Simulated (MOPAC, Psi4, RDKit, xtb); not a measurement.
Two geometries of C3H6O2Si, SMILES C=C[SiH2]C(=O)O, relaxed at B3LYP-D3(BJ)/def2-SVP with one dihedral held; other torsions can differ between them too.

Structure A

```
12

C      2.3168     0.5962     0.0741
C      1.1679     0.1879    -0.4824
Si    -0.0154    -0.9936     0.3454
C     -1.7483    -0.1702     0.5906
O     -2.5099    -0.4152     1.4933
O     -2.0508     0.7060    -0.3960
H      2.9884     1.3018    -0.4279
H      2.6404     0.2443     1.0606
H      0.8941     0.5824    -1.4697
H     -0.2715    -2.2025    -0.4906
H      0.4865    -1.3927     1.6863
H     -2.9470     1.0475    -0.2093
```

Structure B

```
12

C     -2.4591     0.3672    -0.1459
C     -1.2074     0.2223    -0.6027
Si     0.1784    -0.4758     0.4421
C     -0.3448    -2.2657     0.9549
O     -1.4298    -2.5046     1.4310
O      0.5875    -3.2208     0.7619
H     -3.2620     0.7704    -0.7737
H     -2.7437     0.0669     0.8683
H     -0.9864     0.5261    -1.6340
H      0.3392     0.2579     1.7293
H      1.4681    -0.4848    -0.2990
H      0.2007    -4.0621     1.0749
```

### Question
Which is lower in energy at the level DF-MP2 (frozen core)/cc-pVTZ // B3LYP-D3(BJ)/def2-SVP (Psi4), and by how much?

### Answer
A is lower, by 0.94 kcal/mol (dihedral C1–C2–Si3–C4: 120° in A, 60° in B).

E(B) − E(A) in kcal/mol at the other levels, on the same two geometries: MMFF94 // B3LYP-D3(BJ)/def2-SVP (RDKit) 0.38; PBE/def2-TZVP // B3LYP-D3(BJ)/def2-SVP (Psi4) 1.06; PBE-D3(BJ)/def2-TZVP // B3LYP-D3(BJ)/def2-SVP (Psi4) 0.90; HF/cc-pVTZ // B3LYP-D3(BJ)/def2-SVP (Psi4) 1.59; UFF // B3LYP-D3(BJ)/def2-SVP (RDKit) -2.29; PM6, restricted, heats of formation // B3LYP-D3(BJ)/def2-SVP (MOPAC) 0.18; AM1, restricted, heats of formation // B3LYP-D3(BJ)/def2-SVP (MOPAC) 0.54; GFN1-xTB // B3LYP-D3(BJ)/def2-SVP (xtb) 0.30.
